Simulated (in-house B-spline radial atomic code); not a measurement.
Radial electron density of the nobelium ion No²⁺, [Rn] 5f14. Computed with an all-electron radial atomic-structure program (B-spline basis): scalar-relativistic (X2C) B3LYP, spin-polarised, spherical fractional occupations, Fermi nucleus of rms radius 5.89892 fm.

One-electron X2C: radii and densities carry no picture-change correction, so inner-shell <1/r> comes out high (for 1s by about 2 % at Z = 33, 5 % at 54, 10 % at 75, 30 % at 118) and <r> low.

Columns: r (bohr), 4πr²n(r) (electrons per bohr), bar.

```
0.000196    12.52 ###
0.000244    16.14 ###
0.000303    20.52 ####
0.000377    25.93 #####
0.000468    32.42 #######
0.000582    40.32 #########
0.000723    49.71 ###########
0.000899    60.83 #############
 0.00112    73.83 ################
 0.00139    88.27 ###################
 0.00173    104.3 ######################
 0.00215      121 ##########################
 0.00267    137.5 #############################
 0.00332    152.3 ################################
 0.00412    163.4 ###################################
 0.00512    169.1 ####################################
 0.00637    167.8 ####################################
 0.00791    159.4 ##################################
 0.00984    146.6 ###############################
  0.0122      135 #############################
  0.0152    132.2 ############################
  0.0189    144.4 ###############################
  0.0235    170.3 ####################################
  0.0292    197.5 ##########################################
  0.0363    207.5 ############################################
  0.0451    191.9 #########################################
  0.0561    167.2 ###################################
  0.0697      165 ###################################
  0.0866    190.1 ########################################
   0.108    201.9 ###########################################
   0.134    169.7 ####################################
   0.166    133.9 ############################
   0.207    140.4 ##############################
   0.257    152.1 ################################
   0.319    117.5 #########################
   0.397    69.69 ###############
   0.494    55.21 ############
   0.614    54.81 ############
   0.763    43.98 #########
   0.948    29.84 ######
    1.18    19.76 ####
    1.46    12.38 ###
    1.82    6.222 #
    2.26    2.387 #
    2.81   0.6552 
     3.5   0.1222 
    4.35   0.0152 
     5.4 0.001219
```

On this grid the curve has 4 maxima, near 0.00512, 0.0363, 0.108, 0.257 bohr.

The 6p up radial function P(r) = rR(r), positive near the nucleus:

```
r (bohr)         P
0.000303  0.001167
0.000468  0.002021
0.000723  0.003521
 0.00112  0.006229
 0.00173   0.01111
 0.00267    0.0199
 0.00412   0.03548
 0.00637   0.06197
 0.00984    0.1026
  0.0152     0.153
  0.0235    0.1859
  0.0363    0.1373
  0.0561  -0.04683
  0.0866   -0.2379
   0.134   -0.0811
   0.207    0.3136
   0.319   0.05778
   0.494   -0.4909
   0.763   0.09654
    1.18     0.898
    1.82     0.747
    2.81    0.2516
    4.35   0.02981
```

Time and hardware: the calculation behind this needed 0.71 s (wall time) on one thread (processor not recorded).
